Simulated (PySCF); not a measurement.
## Static response to an electric field

Mo(C(OMe)Me)(CO)5, C8H6MoO6 (singlet state).
Geometry (PBE0-D3(BJ)/def2-SVP, Å), atoms numbered from 1 in this order:
```xyz
21
C8H6MoO6 angstrom
Mo     0.1798   -0.1265   -1.0494
C      0.1508   -0.1802    1.1215
C      1.1739   -0.9435    1.9064
O     -0.6390    0.4007    1.9806
C     -1.7128    1.2357    1.5780
H      2.0859   -0.3224    1.9510
H      0.8434   -1.1406    2.9374
H      1.4562   -1.8762    1.4020
H     -2.1018    1.6931    2.4953
H     -2.4978    0.6361    1.0991
H     -1.3631    2.0111    0.8847
C      0.3212   -0.1665   -3.0808
O      0.4002   -0.1895   -4.2239
C      2.2218   -0.1251   -0.9517
O      3.3666   -0.1263   -0.9226
C     -1.8479   -0.1252   -1.2791
O     -2.9775   -0.1244   -1.4781
C      0.1888    1.9149   -1.1114
O      0.1958    3.0594   -1.1760
C      0.1786   -2.1721   -1.0168
O      0.1901   -3.3165   -0.9957
```

Level: CAM-B3LYP/def2-SVPD (PySCF), static field, nuclei fixed, core orbitals frozen in the response. The polarisability tensor in these axes (au):

```
x   171.13  -8.52  -1.54
y    -8.52 165.42   1.43
z    -1.54   1.43 175.46
```

Q: What are the eigenvalues, a third of the trace, and Δα (Δα² = ½Σ(αi − αj)² over the three pairs)?

A: Principal values 159.28, 174.09 and 178.63 au; mean 170.67 au = 25.29 Å³ = 28.14 × 10⁻⁴⁰ C²·m²/J; Δα = 17.53 au (10 % of the mean).

Q: What is the dipole moment, and where does it point?

A: (-0.85, 0.60, 4.13) D, 4.26 D in size, pointing from the negative to the positive side. Measured along this direction, the outermost atoms are O13 at the negative end and H9 at the positive end.

Q: Orientational against electronic polarisability at 350 K (dilute gas, rigid molecules)?

A: In Gaussian units μ²/3kT = 125.04 Å³ against 25.29 Å³, a ratio of 4.94; the Debye molar polarisation (4π/3)N_A(α + μ²/3kT) is 379.2 cm³/mol, leaving out the vibrational part.

Q: In TDDFT the mean static polarisability is Σ f/ω² over all singlet excitations (ω in hartree). How much of it do the 10 lowest give? Their energies (eV) and oscillator strengths: 3.06, 0.0001; 3.56, 0.0011; 3.62, 0.0184; 3.64, 0.0100; 3.81, 0.0007; 3.83, 0.0069; 3.91, 0.0244; 3.93, 0.0891; 4.11, 0.0018; 4.24, 0.0002.

A: They add up to 7.60 au, 4.5 % of the 170.67 au; the largest single term is 4.28 au, from the state at 3.93 eV. Terms in order: 0.00, 0.07, 1.04, 0.56, 0.04, 0.35, 1.18, 4.28, 0.08, 0.01 au. Higher excitations give the rest. The strengths listed sum to 0.153.

Q: Molar refractivity from α?

A: Lorentz–Lorenz: R = (4π/3)N_A α = 2.5225 cm³/(mol·Å³) × 25.29 Å³ = 63.8 cm³/mol, in the limit of long wavelengths.

Q: Give the principal axes and the span of the nuclei along them.

A: Largest value along (0.67, -0.49, -0.55), where the nuclei span 6.46 Å; middle along (0.45, -0.31, 0.84), 6.48 Å; least along (0.58, 0.81, -0.02), 5.19 Å. 

Geometry: PBE0-D3(BJ)/def2-SVP; no solvent, vibrations or thermal averaging. Atoms past krypton carry effective core potentials; spin–orbit coupling is left out.

The TDDFT CAM-B3LYP/def2-SVPD run behind this (21 atoms in its input) needed 2.5 min of wall time on 2 threads of Intel Xeon 6975P-C, with a peak memory of 3.6 GiB. The host was shared with other jobs.
